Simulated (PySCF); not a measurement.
Orbital gap (eV) of eight silicon and germanium compounds: PBE beside HF, computed with PySCF for isolated molecules in the bases named; differences from unrounded values. The eight are the first of their class met in an unordered collection, after screening for sound electronic states; none was chosen by its value. Each molecule has one DFT geometry for both levels.

```tsv
molecule	basis	HF	PBE	difference
silene (CH₄Si), SMILES C=[SiH2]	def2-TZVPD	10.34	3.56	-6.78
C3H8GeO, SMILES C/C=C/[O][GeH3]	def2-TZVP	12.08	4.30	-7.77
Si(H)(PH2)3 (H7P3Si), SMILES P[SiH](P)P	def2-TZVP	12.38	5.06	-7.32
C₅H₈Si, SMILES [C@H]1(C[C@@H]1[SiH3])C#C	def2-TZVP	13.39	5.79	-7.60
CH7FO2Si2, SMILES [SiH2]([C@@H](O)[SiH2]F)O	def2-TZVP	13.61	4.59	-9.02
CH5BrO2Si, SMILES C[Si](O)(O)Br	def2-TZVP	14.77	6.67	-8.10
SiFClBr2, SMILES F[Si](Cl)(Br)Br	def2-TZVP	14.44	5.44	-9.01
C3H7NSi, SMILES [SiH3]NC=C=C	def2-TZVP	11.52	3.63	-7.89
```

PBE lies below HF in 8 and above it in 0 of the eight; the mean signed difference is -7.94 and the largest -9.02 eV.
